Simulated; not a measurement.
All-electron atom: Be I in [He] 2s2 (the NIST ground configuration). Method: Dirac Kohn-Sham, exchange-only LDA, spin-unpolarised, spherical densities, point nucleus; computed with a radial shooting solver on a logarithmic mesh with Libxc functionals.

Normalised radial functions P(r) = r R(r) (large component), r in bohr:

r         1s1/2    2s1/2
0.01251  0.1725   0.0348
0.01541  0.2099   0.0423
0.01912  0.2567   0.0517
0.02354  0.3105   0.0626
0.02899  0.3740   0.0754
0.03597  0.4515   0.0909
0.04429  0.5378   0.1082
0.05453  0.6357   0.1277
0.06768  0.7490   0.1501
0.08333  0.8671   0.1732
0.1026   0.9899   0.1967
0.1263   1.1113   0.2190
0.1568   1.2263   0.2382
0.193    1.3145   0.2495
0.2376   1.3675   0.2497
0.2949   1.3713   0.2330
0.3631   1.3154   0.1957
0.4471   1.1972   0.1335
0.5549   1.0154   0.0408
0.6832   0.8015  -0.0739
0.8412   0.5768  -0.2067
1.044    0.3644  -0.3507
1.285    0.2043  -0.4781
1.583    0.0974  -0.5744
1.964    0.0366  -0.6214
2.418    0.0111  -0.6045
2.977    0.0025  -0.5299
3.695    0.0004  -0.4100
4.55     0.0000  -0.2815
5.601    0.0000  -0.1670
6.952    0.0000  -0.0811
8.559    0.0000  -0.0330

1s1/2: eigenvalue -103.23 eV, 0 radial nodes, <r> = 0.426 bohr, 90 % of the charge inside 0.769 bohr. 2s1/2: eigenvalue -4.627 eV, 1 radial node at r = 0.600 bohr, <r> = 2.68 bohr, 90 % of the charge inside 4.30 bohr.

The calculation behind this took 0.02 s of wall time on one thread (processor not recorded).
